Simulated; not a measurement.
Born–Oppenheimer molecular dynamics of BFH$_{4}$O$_{2}$ (8 atoms, charge 0, multiplicity 1). It starts at the highest image of a converged band. Of that band: The profile has 2 maxima (images 3, 5) with wells between them (image 4): this band takes more than one step, which may be the mechanism or a detour left from its start path. A vibrational analysis at the climbing image gives one clearly imaginary mode, 961i cm⁻¹: a first-order saddle point.

The calculation used RKS B3LYP-D4/def2-SVP.

```
ensemble                      : NVE (velocity Verlet)
time step                     : 0.5 fs
steps asked                   : 200
starting velocities drawn for : 100 K
seed                          : 11179
```

First frame:

```xyz
8
Properties=species:S:1:pos:R:3
B 0.008 0.059 0.069
O -0.014 -0.040 1.600
H -0.758 -0.564 1.930
H 1.113 0.000 -0.392
O -1.018 -0.523 -0.622
H -1.906 -0.332 -0.296
F -0.333 1.712 0.381
H -0.267 1.144 1.373
```

Problem. What does the run give?

Solution. The run went to its last step.

```yaml
steps_done: 200
time_covered: 100 fs
mean_temperature_over_the_second_half: 745 K
spread_of_the_potential_energy_over_the_second_half: 9.3 meV per atom
mean_potential_energy_of_the_second_half_above_the_start: -62.5 meV per atom
```

The conserved energy stayed within 0.14 meV per atom of its start (net change -0.024 meV per atom), so the integration is sound. The kinetic energy rose, since the run started high on the potential surface and went downhill. It ends in pieces (BH3O2 + FH), so much of that is their flight and rotation, not heat. A run of 0.1 ps of so small a system gives no equilibrium averages. The orbitals stay closed-shell, which can raise the energy where a bond breaks towards radicals; this wasn't checked here.

Problem. What happens to the structure?

Solution. Between its relaxed ends the band would form B1–F7, O2–H8 and break B1–O2, F7–H8. These pairs go: B1–F7 1.72 → 3.91 Å, O2–H8 1.23 → 3.35 Å, B1–O2 1.53 → 1.38 Å, F7–H8 1.14 → 0.92 Å. In the last frame they stand as before the step (other bonds may differ from the relaxed reactants and products). It ends as BH3O2 + FH. Pairs count as bonded within 1.25 times the sum of covalent radii (0.12 Å more for H–H). This is one draw of velocities; another would differ in detail.

Problem. How do temperature and energy run in time?

Solution. 
```csv
time (fs),T (K),potential energy less start (eV),conserved less start (meV/atom)
0,100,0.000,0.00
3,60,0.032,0.07
6,26,0.058,0.11
9,57,0.033,0.02
12,68,0.025,0.04
15,60,0.032,0.12
18,98,0.002,0.03
21,130,-0.023,0.03
24,189,-0.068,0.10
27,292,-0.149,0.06
30,411,-0.241,-0.01
33,477,-0.292,0.08
36,544,-0.343,0.09
39,643,-0.421,-0.01
42,698,-0.463,0.05
45,744,-0.499,0.11
48,812,-0.552,0.02
51,838,-0.572,0.03
54,854,-0.584,0.11
57,895,-0.616,0.05
60,896,-0.617,0.01
63,833,-0.568,0.09
66,785,-0.530,0.08
69,770,-0.519,0.03
72,748,-0.502,0.07
75,741,-0.497,0.06
78,731,-0.489,0.03
81,709,-0.472,0.07
84,703,-0.467,0.06
87,706,-0.470,0.01
90,660,-0.434,0.08
93,607,-0.392,0.09
96,599,-0.387,0.00
99,583,-0.374,0.06
```

The run took 4.3 min on 2 threads of Arm Neoverse V1, with other jobs on the host, peak memory 0.16 GiB.
